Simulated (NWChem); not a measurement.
System: InNH$_{4}$OCl$_{2}$; SMILES of its parts N.[OH][In]([Cl])[Cl]

Here is an NWChem input.

```
start job
memory heap 200 mb stack 900 mb global 1100 mb
geometry units angstroms noautoz
  In    -0.116019     0.002862     0.166266
  Cl     1.050027     2.024352    -0.176675
  Cl     1.101265    -1.992562    -0.148441
  O     -1.758443    -0.009092     1.317714
  H     -1.585774     0.040081     2.263638
  N     -1.532425    -0.034246    -1.629134
  H     -2.462329    -0.038530    -1.203882
  H     -1.430395    -0.869696    -2.205634
  H     -1.448152     0.788223    -2.226760
end
basis spherical
  In library def2-svp
  Cl library def2-svp
  O library def2-svp
  H library def2-svp
  N library def2-svp
end
ecp
  In library def2-ecp
end
dft
  xc m06-2x
  iterations 150
  mulliken
end
task dft energy
```

Structure relaxed at the PBE0/def2-SVP level. No frequency run checked for a minimum. def2 effective core potentials on In; no spin-orbit coupling.

**Question.** Give the results of this calculation. (M06-2X/def2-SVP with def2 effective core potentials on In.) Quantities: energy (Ha); highest occupied level (eV); orbital gap (eV); dipole (D).

**Answer.** 
* **energy (Ha)**: -1242.53
* **highest occupied level (eV)**: -9.56
* **orbital gap (eV)**: 9.30
* **dipole (D)**: 4.86
